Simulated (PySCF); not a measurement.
Ga(H)3(OH2) (GaH5O), SMILES O.[GaH3] (of its parts, which are bonded in the computed structure), neutral, multiplicity 1.

Geometry: B3LYP-D3(BJ)/def2-TZVP.

Method: TDDFT-ωB97X/def2-SVPD (PySCF).

Vertical excitations. Gas-phase values at a fixed geometry. State labels are in the subgroup Cs.

| state | symmetry | energy (eV) | λ (nm) | f | main pairs |
|---|---|---|---|---|---|
| S1 | A' | 6.35 | 195 | 0.007 | HOMO→LUMO 74 %, HOMO→LUMO+1 14 % |
| S2 | A" | 6.39 | 194 | 0.013 | HOMO−1→LUMO 79 % |
| S3 | A' | 7.76 | 160 | 0.183 | HOMO→LUMO+1 76 %, HOMO→LUMO 14 % |
| S4 | A" | 7.78 | 159 | 0.181 | HOMO−1→LUMO+1 77 % |
| S5 | A" | 8.30 | 149 | 0.003 | HOMO−1→LUMO+4 45 %, HOMO→LUMO+5 26 %, HOMO→LUMO+3 21 % |
| S6 | A' | 8.64 | 143 | 0.109 | HOMO→LUMO+2 52 %, HOMO−2→LUMO 24 % |
| S7 | A" | 8.85 | 140 | 0.008 | HOMO−1→LUMO+2 62 %, HOMO−1→LUMO+4 18 % |
| S8 | A' | 9.02 | 137 | 0.079 | HOMO−2→LUMO 48 %, HOMO−1→LUMO+3 16 %, HOMO→LUMO+2 15 % |
| S9 | A' | 9.07 | 137 | 0.088 | HOMO→LUMO+4 69 %, HOMO−1→LUMO+3 19 % |
| S10 | A" | 9.18 | 135 | 0.594 | HOMO→LUMO+3 31 %, HOMO−1→LUMO+4 30 %, HOMO−1→LUMO+2 23 %, HOMO→LUMO+5 11 % |
| T1 | A' | 6.05 | 205 | 0 | HOMO→LUMO 68 %, HOMO→LUMO+1 16 % |
| T2 | A" | 6.11 | 203 | 0 | HOMO−1→LUMO 71 %, HOMO−1→LUMO+1 14 % |
| T3 | A' | 7.54 | 164 | 0 | HOMO→LUMO+1 60 %, HOMO→LUMO+9 9 % |
| T4 | A" | 7.61 | 163 | 0 | HOMO−1→LUMO+1 64 % |
Triplets are in the Tamm–Dancoff approximation, which puts them higher than full response would, so one can lie above its singlet here.
